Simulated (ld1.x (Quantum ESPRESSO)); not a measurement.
**iron (Fe) RRKJ: all-electron and pseudo phase curves**

```json
{
 "Element": "iron",
 "Generator": "ld1.x (Quantum ESPRESSO) 7.5",
 "Type": "norm-conserving RRKJ (Kleinman–Bylander form)",
 "Functional": "PBE",
 "Relativity": "fully relativistic",
 "Frozen core": "[Ne]",
 "Valence charge": "16",
 "Reference configuration": "3s2 3p6 3d6 4s2 4p0",
 "Partial waves": "3p (bound): rc 1.25 bohr; 3d (bound): rc 1.05 bohr; 3s (bound): rc 0.85 bohr",
 "Local potential": "the s channel",
 "Core correction": "none"
}
```

Open shells are filled in proportion to 2j + 1 (rel_dist='average').

Occupied shells without a wave of their own: 4s. They enter only through the test configuration that unscreens the potential.

The phase is arctan(r·u′/u) with u = r·R(r), unwrapped; energies in Ry, scanned from -9 to 5 Ry. A pole is an energy at which the radial function vanishes at the test radius. The pseudo phase is shifted by a multiple of π to meet the all-electron one at the reference energy, and phase errors are pseudo minus all-electron; the curves can meet again beyond the range given. Levels narrower than the energy grid can be missing from the lists of poles.

```json
{"channel": "s", "radius (bohr)": "1.35", "reference energy (Ry)": "-6.91", "poles, all-electron": "-5.58", "poles, pseudo": "-5.59", "unbroken range about the reference energy with phases within 0.05 rad": "below 3.5", "phase error 1 Ry above the reference energy (rad)": "-0.000"}
{"channel": "p1/2", "radius (bohr)": "1.35", "reference energy (Ry)": "-4.49", "poles, all-electron": "-2.92", "poles, pseudo": "-2.92", "unbroken range about the reference energy with phases within 0.05 rad": "the whole range", "phase error 1 Ry above the reference energy (rad)": "-0.000"}
{"channel": "p3/2", "radius (bohr)": "1.35", "reference energy (Ry)": "-4.37", "poles, all-electron": "-2.75", "poles, pseudo": "-2.75", "unbroken range about the reference energy with phases within 0.05 rad": "the whole range", "phase error 1 Ry above the reference energy (rad)": "-0.000"}
{"channel": "d3/2", "radius (bohr)": "1.35", "reference energy (Ry)": "-0.56", "poles, all-electron": "1.44", "poles, pseudo": "1.46", "unbroken range about the reference energy with phases within 0.05 rad": "the whole range", "phase error 1 Ry above the reference energy (rad)": "+0.001"}
{"channel": "d5/2", "radius (bohr)": "1.35", "reference energy (Ry)": "-0.55", "poles, all-electron": "1.46", "poles, pseudo": "1.48", "unbroken range about the reference energy with phases within 0.05 rad": "the whole range", "phase error 1 Ry above the reference energy (rad)": "+0.001"}
```

Phases in the p1/2 channel:

```json
{"E (Ry)": "-9.00", "all-electron": "1.223", "pseudo": "1.222"}
{"E (Ry)": "-8.52", "all-electron": "1.196", "pseudo": "1.196"}
{"E (Ry)": "-8.04", "all-electron": "1.161", "pseudo": "1.161"}
{"E (Ry)": "-7.56", "all-electron": "1.114", "pseudo": "1.113"}
{"E (Ry)": "-7.08", "all-electron": "1.045", "pseudo": "1.044"}
{"E (Ry)": "-6.60", "all-electron": "0.935", "pseudo": "0.934"}
{"E (Ry)": "-6.12", "all-electron": "0.734", "pseudo": "0.733"}
{"E (Ry)": "-5.64", "all-electron": "0.315", "pseudo": "0.313"}
{"E (Ry)": "-5.16", "all-electron": "-0.428", "pseudo": "-0.429"}
{"E (Ry)": "-4.68", "all-electron": "-1.015", "pseudo": "-1.015"}
{"E (Ry)": "-4.20", "all-electron": "-1.296", "pseudo": "-1.296"}
{"E (Ry)": "-3.72", "all-electron": "-1.441", "pseudo": "-1.442"}
{"E (Ry)": "-3.24", "all-electron": "-1.529", "pseudo": "-1.529"}
{"E (Ry)": "-2.76", "all-electron": "-1.588", "pseudo": "-1.589"}
{"E (Ry)": "-2.28", "all-electron": "-1.633", "pseudo": "-1.633"}
{"E (Ry)": "-1.80", "all-electron": "-1.668", "pseudo": "-1.669"}
{"E (Ry)": "-1.32", "all-electron": "-1.698", "pseudo": "-1.699"}
{"E (Ry)": "-0.84", "all-electron": "-1.724", "pseudo": "-1.725"}
{"E (Ry)": "-0.36", "all-electron": "-1.749", "pseudo": "-1.750"}
{"E (Ry)": "0.12", "all-electron": "-1.772", "pseudo": "-1.774"}
{"E (Ry)": "0.60", "all-electron": "-1.796", "pseudo": "-1.798"}
{"E (Ry)": "1.08", "all-electron": "-1.820", "pseudo": "-1.823"}
{"E (Ry)": "1.56", "all-electron": "-1.845", "pseudo": "-1.849"}
{"E (Ry)": "2.04", "all-electron": "-1.872", "pseudo": "-1.877"}
{"E (Ry)": "2.52", "all-electron": "-1.902", "pseudo": "-1.908"}
{"E (Ry)": "3.00", "all-electron": "-1.936", "pseudo": "-1.943"}
{"E (Ry)": "3.48", "all-electron": "-1.975", "pseudo": "-1.984"}
{"E (Ry)": "3.96", "all-electron": "-2.021", "pseudo": "-2.033"}
{"E (Ry)": "4.44", "all-electron": "-2.076", "pseudo": "-2.093"}
{"E (Ry)": "4.92", "all-electron": "-2.144", "pseudo": "-2.168"}
```

Cost: the calculation behind this took 1.9 s of wall time on one thread (processor not recorded).
